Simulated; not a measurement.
Two members of one family (Series [Ni(II)(NH3)5X]), computed with an electronic-structure code in the gas phase. The two geometries come from different levels. HOMO and LUMO are taken over both spins. Names give formal oxidation states. The structures are stationary points that may keep the symmetry of their start. Remarks come from the PBE and PBE0 runs and from stability tests at other levels; not every state was tested.

First: [Ni(NCMe)(NH3)5]2+ (triplet, charge 2, PBE-D4/def2-SVP geometry).

```xyz
27

Ni   -0.595    0.096   -0.045
N     1.430   -0.227    0.148
C     2.584   -0.413    0.227
C     4.011   -0.642    0.325
H     4.512   -0.349   -0.622
H     4.214   -1.716    0.517
H     4.440   -0.044    1.155
N    -2.707    0.418   -0.281
H    -2.958    1.353   -0.641
H    -3.252    0.325    0.590
H    -3.161   -0.238   -0.936
N    -0.260    2.221    0.146
H    -0.558    2.803   -0.653
H     0.748    2.419    0.252
H    -0.700    2.671    0.964
N    -0.901   -2.037   -0.199
H    -1.693   -2.424    0.337
H    -0.074   -2.550    0.144
H    -1.045   -2.395   -1.157
N    -0.785   -0.037    2.104
H     0.131    0.130    2.550
H    -1.078   -0.958    2.466
H    -1.425    0.631    2.564
N    -0.287    0.226   -2.179
H     0.277   -0.564   -2.531
H     0.255    1.059   -2.456
H    -1.121    0.244   -2.787
```

```
              level  HOMO (eV)  LUMO (eV)  gap (eV)
    PBE-D4/def2-SVP     -12.12      -9.91      2.20
   PBE-D4/def2-TZVP     -12.43     -10.31      2.11
r2SCAN-D4/def2-TZVP     -13.07      -9.50      3.57
   PBE0-D4/def2-SVP     -14.51      -7.58      6.93
  PBE0-D4/def2-TZVP     -14.70      -7.97      6.73
```

Metal–donor distances: 6 × N 2.06 to 2.16 Å. Remarks: restricted SCF unstable in HF (singlet).

Second: [Ni(dmso-O)(NH3)5]2+ (triplet, charge 2, r2SCAN-D4/def2-SVP geometry).

Cartesian coordinates in Å:
```
Ni 0.6117 -0.7982 0.4136
O -0.5884 0.8729 -0.0176
S -1.2885 1.3203 -1.3415
C -0.6428 2.9703 -1.6771
C -2.9638 1.7668 -0.8482
H -1.1900 3.3963 -2.5320
H -0.7663 3.5929 -0.7786
H 0.4187 2.8641 -1.9426
H -2.9107 2.4678 -0.0016
H -3.4867 0.8438 -0.5631
H -3.4746 2.2224 -1.7110
N 1.8558 -2.4164 1.0374
H 1.4975 -3.3526 0.8225
H 2.0220 -2.4363 2.0489
H 2.7957 -2.4032 0.6271
N -1.1725 -1.9776 0.4819
H -1.2366 -2.6813 1.2253
H -1.4438 -2.4806 -0.3682
H -1.9446 -1.3304 0.6627
N 2.2458 0.5761 0.3907
H 1.8104 1.5027 0.4382
H 2.8516 0.6094 -0.4349
H 2.8981 0.5421 1.1807
N 0.1958 -0.1544 2.4098
H 0.9751 0.1560 3.0000
H -0.3525 -0.7701 3.0180
H -0.3862 0.6776 2.2677
N 0.8844 -1.3166 -1.6473
H 1.7591 -0.9953 -2.0744
H 0.1501 -0.9414 -2.2589
H 0.8760 -2.3267 -1.8276
```

Estimate the same table for the second.


```csv
level,HOMO (eV),LUMO (eV),gap (eV)
PBE-D4/def2-SVP,-11.59,-9.45,2.14
PBE-D4/def2-TZVP,-11.97,-9.94,2.02
r2SCAN-D4/def2-TZVP,-12.65,-9.17,3.47
PBE0-D4/def2-SVP,-13.93,-7.23,6.70
PBE0-D4/def2-TZVP,-14.10,-7.66,6.44
```

Metal–donor distances: 1 × O 2.10 Å, 5 × N 2.13 to 2.14 Å. Remarks: restricted SCF unstable in HF (singlet).

Time and hardware: 16 timed runs behind this (inputs of 27 to 31 atoms) took 3.3 s to 4 min of wall time each (median 17 s), on 2 to 4 threads of AMD EPYC 7R13 or Arm Neoverse V1, plus one NVIDIA H100 GPU for 7 of the runs. Among them: PBE-D4/def2-SVP single point (2 runs, 27 to 31 atoms), 3.3 to 8.5 s each on 2 to 4 threads, plus one NVIDIA H100 GPU for one of the runs; PBE-D4/def2-TZVP single point (3 runs, 27 to 31 atoms), 6 to 54 s each on 2 to 4 threads, plus one NVIDIA H100 GPU for one of the runs; r2SCAN-D4/def2-TZVP single point (3 runs, 27 to 31 atoms), 5.5 to 51 s each on 2 to 4 threads, plus one NVIDIA H100 GPU for one of the runs; r2SCAN-D4/def2-SVP relaxation (31 atoms), 1.8 min on one NVIDIA H100 GPU, with 2 threads. The times give a sense of scale, and aren't a controlled comparison. The hosts and some GPUs were shared, and the program was a development build.
